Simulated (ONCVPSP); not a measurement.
chromium (Cr): ONCV pseudisation with PBE, non-relativistic reference atom.

| Property | Result |
| --- | --- |
| Element | Cr (Z = 24) |
| Generator | ONCVPSP 4.0.1 |
| Type | optimised norm-conserving Vanderbilt (ONCV) |
| Functional | PBE |
| Relativity | non-relativistic |
| Frozen core | [Ar] |
| Valence charge | 6 |
| Reference configuration | 3d5 4s0.5 (charge +0.5) |
| Partial waves | 4s: rc 2.45 bohr, ncon 5, nbas 8, qcut 2.7 1/bohr, 2 projectors, debl 3.8 Ha; p scattering state at 0.31 Ha: rc 1.90 bohr, ncon 4, nbas 9, qcut 5 1/bohr, 2 projectors, debl 2.1 Ha; 3d: rc 2.20 bohr, ncon 4, nbas 9, qcut 6.2 1/bohr, 3 projectors, debl 2.2 Ha |
| Local potential | polynomial inside 1.20 bohr (lpopt 2, dvloc0 0 Ha) |
| Core correction | Teter function, fcfact 3.25, rcfact 1.45 |

All-electron outer shells of the reference configuration (PBE, non-relativistic, ld1.x):

```json
{"shell": "3p", "level (eV)": "-48.40", "outermost node (bohr)": "0.33", "outermost maximum (bohr)": "0.81"}
{"shell": "4s", "level (eV)": "-6.74", "outermost node (bohr)": "1.13", "outermost maximum (bohr)": "2.71"}
{"shell": "3d", "level (eV)": "-6.27", "outermost node (bohr)": "–", "outermost maximum (bohr)": "0.84"}
```

Problem. Estimate the cutoffs (Ha) at which the residual kinetic energy of the hardest occupied pseudo-wave falls to 1 and 0.1 mHa per electron.

Solution. 17 Ha and 21 Ha. The cutoffs count occupied waves only; projector 3 of the d channel, the hardest unoccupied one, needs 55 Ha at the loose tolerance.

Problem. Does the potential have ghost states?

Solution. Ghosts flagged at negative energy: p at -36.4 eV; GHOST(+) flagged for s at 65.4 eV. A true bound ghost makes a file unfit for plane-wave use.

Problem. Which valence shell sets the plane-wave cutoff?

Solution. 3d: 17 Ha for 1 mHa per electron, against 3 Ha for 4s.

Problem. Tests: 3d5 4s1; 3d5 4s0; 3d4 4s0; 3d4 4s2. Which has the largest error in its energy relative to the reference configuration, and how large is it?

Solution. 3d4 4s2, with +27 meV (all-electron minus pseudo) on -2.53 eV.

Time and hardware: the ONCVPSP run behind this took 3.2 s (wall time) on one thread (processor not recorded).
